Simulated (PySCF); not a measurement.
**What binds to sulfuric acid, and how strongly**

Gas-phase complexes of sulfuric acid, each in one structure from a short search with a few starts, optimised by PBE0-D3(BJ)/def2-SVPD; other ways of binding may lie lower. Energies in kcal/mol, wB97M-D3(BJ)/def2-SVPD, counterpoise-corrected (PySCF): interaction is complex less parts frozen as they stand in it, binding adds what it costs to deform them. Contacts are written partner···sulfuric acid; electrostatic, Pauli and orbital are terms of the uncorrected same energy, whose rest is dispersion or correlation.

Frequency runs check only 2 of the 5 structures; these show no clear imaginary mode.

Problem. Order these partners of sulfuric acid by binding energy, strongest first: methanol, acetonitrile, water, hydrogen fluoride, ammonia.

Solution. ammonia (-16.4), methanol (-15.3), water (-12.7), acetonitrile (-12.1), hydrogen fluoride (-10.6).
| partner | contact | distance (Å) | binding | interaction | electrostatic | Pauli | orbital |
| --- | --- | --- | --- | --- | --- | --- | --- |
| ammonia | N···H | 1.50 | -16.4 | -22.2 | -36.5 | 44.6 | -29.9 |
| methanol | O···H | 1.56 | -15.3 | -16.4 | -29.7 | 33.1 | -18.7 |
| water | O···H | 1.61 | -12.7 | -14.4 | -25.7 | 27.3 | -15.2 |
| acetonitrile | N···H | 1.70 | -12.1 | -13.5 | -18.0 | 19.2 | -13.9 |
| hydrogen fluoride | H···O | 1.69 | -10.6 | -12.0 | -22.9 | 25.4 | -14.0 |

Run times: 7 timed runs behind this (inputs of 9 to 13 atoms) took 21 s to 13 min of wall time each (median 81 s), on one thread of various AMD EPYC, Arm Neoverse and Intel Xeon processors. The hosts were shared, so the times are rough.
